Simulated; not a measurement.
`c1csc(-c2cnc(-c3cnc(-c4cnc(-c5cnc(-c6cnc(-c7cncs7)s6)s5)s4)s3)s2)n1` with charge -1. Total charge -1; doublet. Geometry PBE-D4/def2-SVP, that of the neutral singlet; atoms count from 1.

| atom | x (Å) | y (Å) | z (Å) |
| --- | --- | --- | --- |
| C1 | 1.428 | 5.972 | -9.685 |
| C2 | 0.378 | 6.458 | -10.442 |
| S3 | -1.128 | 6.028 | -9.710 |
| C4 | -0.227 | 5.215 | -8.420 |
| C5 | -0.898 | 4.550 | -7.330 |
| C6 | -2.260 | 4.403 | -7.057 |
| N7 | -2.582 | 3.714 | -5.937 |
| C8 | -1.493 | 3.303 | -5.301 |
| C9 | -1.538 | 2.544 | -4.075 |
| C10 | -2.687 | 2.137 | -3.390 |
| N11 | -2.489 | 1.430 | -2.253 |
| C12 | -1.199 | 1.257 | -2.005 |
| C13 | -0.685 | 0.545 | -0.866 |
| C14 | 0.629 | 0.281 | -0.470 |
| N15 | 0.782 | -0.429 | 0.674 |
| C16 | -0.394 | -0.741 | 1.205 |
| C17 | -0.552 | -1.491 | 2.422 |
| C18 | -1.713 | -1.889 | 3.093 |
| N19 | -1.540 | -2.596 | 4.232 |
| C20 | -0.251 | -2.777 | 4.493 |
| C21 | 0.220 | -3.498 | 5.648 |
| C22 | -0.573 | -4.097 | 6.633 |
| N23 | 0.084 | -4.726 | 7.634 |
| C24 | 1.396 | -4.649 | 7.479 |
| C25 | 2.346 | -5.232 | 8.398 |
| C26 | 2.049 | -5.947 | 9.559 |
| N27 | 3.120 | -6.402 | 10.269 |
| C28 | 4.245 | -6.060 | 9.692 |
| S29 | 4.077 | -5.139 | 8.210 |
| S30 | 1.900 | -3.761 | 6.032 |
| S31 | 0.843 | -2.059 | 3.306 |
| S32 | -1.790 | -0.156 | 0.293 |
| S33 | -0.127 | 1.988 | -3.212 |
| S34 | 0.025 | 3.760 | -6.078 |
| N35 | 1.085 | 5.280 | -8.559 |
| H36 | 2.490 | 6.113 | -9.938 |
| H37 | 0.407 | 7.035 | -11.374 |
| H38 | -3.057 | 4.812 | -7.697 |
| H39 | -3.699 | 2.373 | -3.747 |
| H40 | 1.515 | 0.615 | -1.031 |
| H41 | -2.729 | -1.655 | 2.740 |
| H42 | -1.672 | -4.063 | 6.604 |
| H43 | 1.019 | -6.138 | 9.891 |
| H44 | 5.247 | -6.309 | 10.072 |

Single mean-field runs in def2-SVP are fitted with def2-universal-jkfit.

Estimate the Mulliken populations of the heavy atoms from the PBE0/def2-SVP orbitals of the program.


```json
{"atom": "C1", "charge (e)": "0.08", "spin (α − β)": "-0.02"}
{"atom": "C2", "charge (e)": "-0.15", "spin (α − β)": "0.04"}
{"atom": "S3", "charge (e)": "0.07", "spin (α − β)": "0.02"}
{"atom": "C4", "charge (e)": "-0.07", "spin (α − β)": "-0.01"}
{"atom": "C5", "charge (e)": "-0.13", "spin (α − β)": "0.06"}
{"atom": "C6", "charge (e)": "0.07", "spin (α − β)": "-0.03"}
{"atom": "N7", "charge (e)": "-0.19", "spin (α − β)": "0.03"}
{"atom": "C8", "charge (e)": "-0.06", "spin (α − β)": "0.03"}
{"atom": "C9", "charge (e)": "-0.13", "spin (α − β)": "0.05"}
{"atom": "C10", "charge (e)": "0.10", "spin (α − β)": "-0.01"}
{"atom": "N11", "charge (e)": "-0.19", "spin (α − β)": "0.01"}
{"atom": "C12", "charge (e)": "-0.05", "spin (α − β)": "0.08"}
{"atom": "C13", "charge (e)": "-0.13", "spin (α − β)": "0.02"}
{"atom": "C14", "charge (e)": "0.07", "spin (α − β)": "0.02"}
{"atom": "N15", "charge (e)": "-0.19", "spin (α − β)": "-0.02"}
{"atom": "C16", "charge (e)": "-0.06", "spin (α − β)": "0.10"}
{"atom": "C17", "charge (e)": "-0.12", "spin (α − β)": "-0.01"}
{"atom": "C18", "charge (e)": "0.06", "spin (α − β)": "0.06"}
{"atom": "N19", "charge (e)": "-0.18", "spin (α − β)": "-0.04"}
{"atom": "C20", "charge (e)": "-0.07", "spin (α − β)": "0.12"}
{"atom": "C21", "charge (e)": "-0.12", "spin (α − β)": "-0.04"}
{"atom": "C22", "charge (e)": "0.09", "spin (α − β)": "0.08"}
{"atom": "N23", "charge (e)": "-0.17", "spin (α − β)": "-0.04"}
{"atom": "C24", "charge (e)": "-0.06", "spin (α − β)": "0.13"}
{"atom": "C25", "charge (e)": "-0.15", "spin (α − β)": "-0.05"}
{"atom": "C26", "charge (e)": "0.08", "spin (α − β)": "0.09"}
{"atom": "N27", "charge (e)": "-0.18", "spin (α − β)": "-0.04"}
{"atom": "C28", "charge (e)": "-0.02", "spin (α − β)": "0.08"}
{"atom": "S29", "charge (e)": "0.08", "spin (α − β)": "0.02"}
{"atom": "S30", "charge (e)": "0.09", "spin (α − β)": "0.03"}
{"atom": "S31", "charge (e)": "0.13", "spin (α − β)": "0.06"}
{"atom": "S32", "charge (e)": "0.12", "spin (α − β)": "0.07"}
{"atom": "S33", "charge (e)": "0.08", "spin (α − β)": "0.06"}
{"atom": "S34", "charge (e)": "0.14", "spin (α − β)": "0.04"}
{"atom": "N35", "charge (e)": "-0.19", "spin (α − β)": "0.04"}
```
Mulliken values depend strongly on the basis.

Where does the spin sit?

Summed by element: C 0.79, S 0.29, N -0.06, H -0.02, of 1 unpaired in all. Largest on single atoms: C24 0.13, C20 0.12, C16 0.10.

And the Mayer bond orders between heavy atoms (over 0.3, the first 40 of 41)?

C1–C2 1.56 (1.38 Å); C1–N35 1.33 (1.37 Å); C2–S3 1.13 (1.73 Å); S3–C4 1.10 (1.77 Å); C4–C5 1.17 (1.44 Å); C4–N35 1.67 (1.32 Å); C5–C6 1.44 (1.40 Å); C5–S34 1.10 (1.74 Å); C6–N7 1.42 (1.35 Å); N7–C8 1.59 (1.33 Å); C8–C9 1.19 (1.44 Å); C8–S34 1.08 (1.77 Å); C9–C10 1.42 (1.40 Å); C9–S33 1.09 (1.75 Å); C10–N11 1.41 (1.35 Å); N11–C12 1.58 (1.32 Å); C12–C13 1.23 (1.44 Å); C12–S33 1.06 (1.77 Å); C13–C14 1.40 (1.40 Å); C13–S32 1.09 (1.75 Å); C14–N15 1.44 (1.35 Å); N15–C16 1.58 (1.33 Å); C16–C17 1.23 (1.44 Å); C16–S32 1.06 (1.77 Å); C17–C18 1.39 (1.40 Å); C17–S31 1.10 (1.75 Å); C18–N19 1.43 (1.35 Å); N19–C20 1.59 (1.33 Å); C20–C21 1.19 (1.44 Å); C20–S31 1.07 (1.77 Å); C21–C22 1.42 (1.40 Å); C21–S30 1.11 (1.74 Å); C22–N23 1.40 (1.35 Å); N23–C24 1.62 (1.32 Å); C24–C25 1.16 (1.44 Å); C24–S30 1.06 (1.77 Å); C25–C26 1.48 (1.40 Å); C25–S29 1.14 (1.74 Å); C26–N27 1.35 (1.36 Å); N27–C28 1.65 (1.31 Å).
